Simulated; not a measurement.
# Nudged elastic band run: CH₃AsO₂

Input file:

```yaml
crystal:
  periodic: [false, false, false]
  atoms:
    - { symbol: O, position_ang: [-1.324523, 0.190059, -1.348333] }
    - { symbol: C, position_ang: [-0.933038, 0.730317, -0.343483] }
    - { symbol: As, position_ang: [0.851223, 0.302442, 0.534019] }
    - { symbol: O, position_ang: [1.039391, -1.371951, -0.153674] }
    - { symbol: H, position_ang: [-1.514088, 1.564624, 0.168714] }
    - { symbol: H, position_ang: [0.106624, -0.137258, 1.814865] }
    - { symbol: H, position_ang: [1.835712, -1.346133, -0.717808] }
basis:
  gaussian: { orbitals: def2-SVP }
hamiltonian:
  xc: pbe
neb:
  order_check: false
  images: 7
  f_tol: 0.05
  max_iterations: 60
  initial_path: idpp
  final_atoms:
    - { symbol: O, position_ang: [-0.90955027, -0.08664838, -1.26913968] }
    - { symbol: C, position_ang: [-0.72568504, 0.64529584, -0.31638115] }
    - { symbol: As, position_ang: [0.97204142, 0.39306687, 0.7717263] }
    - { symbol: O, position_ang: [1.44724577, -1.03569023, -0.21468532] }
    - { symbol: H, position_ang: [-1.46139747, 1.45442368, -0.03788726] }
    - { symbol: H, position_ang: [0.05274441, -0.26616912, 1.85753627] }
    - { symbol: H, position_ang: [0.68590219, -1.17217866, -0.83686916] }
```

Command:

```bash
$ dft run input.yaml --threads 1 --pin off --max-ram 2048MiB --backend cpu --events-out ev --progress --plain --runs-dir out
```

Output, in part (warnings, iteration lines, the closing report on the highest movable image, with atoms numbered from 0):

```
NEB end point (image 0): max|allowed force component| = 7.668e-3 eV/Å (the criterion of neb.relax_end_points is 1.000e-2)
NEB end point (image 8): max|allowed force component| = 4.478e-3 eV/Å (the criterion of neb.relax_end_points is 1.000e-2)
NEB iter   1: max|band force component| = 7.930e-1 eV/Å  barrier→ = 0.0401 eV  barrier← = 0.2137 eV  Δτ_max = 0.0769 Å  (243 SCF iters)
NEB iter   2: max|band force component| = 5.189e-1 eV/Å  barrier→ = 0.0294 eV  barrier← = 0.2030 eV  Δτ_max = 0.0482 Å  (210 SCF iters)
NEB iter   3: max|band force component| = 3.520e-1 eV/Å  barrier→ = 0.0186 eV  barrier← = 0.1922 eV  CI = image 3  Δτ_max = 0.0155 Å  (204 SCF iters)
NEB iter   4: max|band force component| = 2.297e-1 eV/Å  barrier→ = 0.0141 eV  barrier← = 0.1878 eV  CI = image 3  Δτ_max = 0.0309 Å  (202 SCF iters)
NEB iter   5: max|band force component| = 9.684e-2 eV/Å  barrier→ = 0.0119 eV  barrier← = 0.1855 eV  CI = image 3  Δτ_max = 0.0201 Å  (206 SCF iters)
NEB iter   6: max|band force component| = 6.030e-2 eV/Å  barrier→ = 0.0118 eV  barrier← = 0.1855 eV  CI = image 3  Δτ_max = 0.0095 Å  (211 SCF iters)
NEB iter   7: max|band force component| = 2.498e-2 eV/Å  barrier→ = 0.0118 eV  barrier← = 0.1854 eV  CI = image 3  Δτ_max = 0.0000 Å  (394 SCF iters)
Total energy: -65994.26105100 eV, -2425.2443611075 hartree
Atom 0 at    -1.077108     0.180231    -1.394459 Å, force    -0.000708    -0.001223    -0.007816 eV/Å
Atom 1 at    -0.810576     0.744397    -0.359633 Å, force     0.005909     0.007457     0.004541 eV/Å
Atom 2 at     0.876680     0.278720     0.687578 Å, force    -0.008355    -0.006851    -0.002420 eV/Å
Atom 3 at     1.063166    -1.397382    -0.002608 Å, force     0.001876     0.003653     0.009495 eV/Å
Atom 4 at    -1.436572     1.604688     0.041503 Å, force    -0.000615    -0.005232     0.003899 eV/Å
Atom 5 at     0.032010    -0.191933     1.890283 Å, force     0.002959     0.003355    -0.002476 eV/Å
Atom 6 at     1.413702    -1.286620    -0.908364 Å, force    -0.001065    -0.001159    -0.005223 eV/Å
Dipole moment:     0.134689     0.343948     0.147734 e Å
```

The forces met the threshold. A vibrational analysis at the climbing image gives one clearly imaginary mode, 224i cm⁻¹: a first-order saddle point.

Final band (atoms are numbered from 1 in the order of the input):

| image | path coordinate (Å) | energy (kcal/mol) | dihedral H6–As3–O4–H7 (°) |
| --- | --- | --- | --- |
| 0 | 0.00 | 0.0 | -153 |
| 1 | 0.19 | 0.1 | -166 |
| 2 | 0.39 | 0.2 | -179 |
| 3 | 0.58 | 0.3 | 167 |
| 4 | 0.79 | 0.1 | 151 |
| 5 | 1.00 | -0.7 | 133 |
| 6 | 1.22 | -2.0 | 115 |
| 7 | 1.43 | -3.4 | 98 |
| 8 | 1.64 | -4.0 | 83 |

Run time: 86 s on 1 thread of Intel(R) Xeon(R) Platinum 8488C (Sapphire Rapids), with other jobs on the host, peak memory 0.27 GiB.
